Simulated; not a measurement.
`[NH2][Y]([F])[Cl]` + `[Li][O]C` → `C[O][Y]([NH2])[Cl]` + `[Li][F]`  (redistribution)

Program: an electronic-structure code. Geometries: PBE0-D4/def2-TZVP. ΔE: electronic, gas phase. CCSD(T)/CBS adds triple-zeta CCSD(T) − MP2 to the extrapolated MP2 energy (def2 sets, frozen cores). DFT in def2-TZVPP. def2 core potentials past Kr. For Li, Y outer-core shells are correlated without core-valence functions, which leaves a few kJ/mol of doubt a bond. One conformer a species, not always the lowest.

CCSD(T)/CBS gives -21.8 kJ/mol.

(1) Another level gave -13.4 kJ/mol. Which?
A. r2SCAN-D4/def2-TZVPP
B. RPA@PBE/def2-TZVPP
C. BHLYP-D4/def2-TZVPP
D. revPBE/def2-TZVPP

(2) What do rigid-rotor, harmonic-oscillator terms from PBE0-D4/def2-TZVP frequencies (298.15 K, 1 bar) make of the CCSD(T)/CBS value? (Estimate.)

Largest T1 diagnostic among the species: 0.013.

## Answers

(1) A. r2SCAN-D4 -13.4, RPA@PBE/def2-TZVPP -23.3, revPBE -9.4, BHLYP-D4 -19.1 kJ/mol.

(2) Computed: ΔZPE = +0.5 kJ/mol, ΔH = -19.4 kJ/mol, ΔS = 14 J/(mol·K), ΔG = -23.7 kJ/mol. Modes under 50 cm⁻¹ make the entropy rough.

Leaving LDA and LC-ωPBE aside and taking each functional with its dispersion term where it has one, the values, not all of them listed here, spread over 10.1 kJ/mol, from PBE-QIDH to revPBE-D4. At CCSD(T), def2-SVP lies +14.5 kJ/mol from the extrapolated value and def2-TZVPP −2.7 kJ/mol. From BLYP to BHLYP (50 % exact exchange), in def2-TZVPP and without D4, ΔE moves by −5.8 kJ/mol.

Wall-clock times of runs on species here (2 to 10 atoms): revPBE-D4/def2-TZVPP single point (4 runs), 0.35 to 15 s each; PBE0-D4/def2-TZVPP single point (4 runs), 0.36 to 19 s each; LC-wPBE/def2-TZVPP single point (2 runs), 0.45 to 16 s each; CCSD(T)/def2-TZVPP single point (4 runs), 0.89 s to 7.8 min each. They ran on 2 to 4 threads of AMD EPYC 7R13 (where recorded). Some hosts were shared, so the times are rough. The program was a development build.
